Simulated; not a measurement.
Question: Species: Ts. Configuration: [Rn] 5f14 6d10 7s2 7p5 (a chosen configuration; the ground configuration is not known). All-electron calculation, scalar-relativistic Kohn-Sham, PBE, spin-polarised, spherical densities, finite nucleus; open shells are filled with parallel spins first (spin-orbit coupling, left out, can overturn this in heavy ions); Fermi nuclear charge, rms radius 6.13 fm (estimated from 0.836 A^(1/3) + 0.57 fm). Program: a radial shooting solver on a logarithmic mesh with Libxc functionals. Some entries of the table are withheld. Estimate them.

orbital  occ.  eigenvalue (hartree)  <r^2> (bohr^2)
1s up       1             -7984.772       0.0001193
1s down     1             -7984.771       0.0001193
2s up       1             -1663.792        0.001723
2s down     1             -1663.792        0.001723
2p up       3             -1206.181        0.001900
2p down     3             -1206.181        0.001900
3s up       1             -451.2060         0.01134
3s down     1             -451.2057         0.01134
3p up       3             -329.9228         0.01422
3p down     3             -329.9226         0.01422
3d up       5             -263.1973         0.01228
3d down     5             -263.1971         0.01228
4s up       1             -132.2382         0.05058
4s down     1             -132.2378         0.05058
4p up       3             -93.08509         0.06628
4p down     3             -93.08477         0.06628
4d up       5             -67.75842         0.07172
4d down     5             -67.75810         0.07172
4f up       7             -45.15360         0.06408
4f down     7             -45.15329         0.06408
5s up       1             -36.19910          0.1918
5s down     1             -36.19851          0.1918
5p up       3             -23.01562          0.2641
5p down     3             -23.01508          0.2641
5d up       5             -13.62195          0.3345
5d down     5             -13.62128          0.3345
6s up       1              -7.57309          0.7506
6s down     1              -7.57158          0.7507
5f up       7              -5.15154          0.4507
5f down     7              -5.15064          0.4506
6p up       3                   (1)           1.171
6p down     3                   (2)           1.170
6d up       5              -1.14766           2.071
6d down     5              -1.14348           2.058
7s up       1                   (3)           3.926
7s down     1                   (4)           3.895
7p up       3                   (5)           9.235
7p down     2                   (6)           9.413

Answer: 
(1) 6p up eigenvalue (hartree): -3.78855
(2) 6p down eigenvalue (hartree): -3.78724
(3) 7s up eigenvalue (hartree): -0.90908
(4) 7s down eigenvalue (hartree): -0.89569
(5) 7p up eigenvalue (hartree): -0.23552
(6) 7p down eigenvalue (hartree): -0.21566

Time and hardware: the calculation behind this took 0.35 s (wall time) on one thread (processor not recorded).
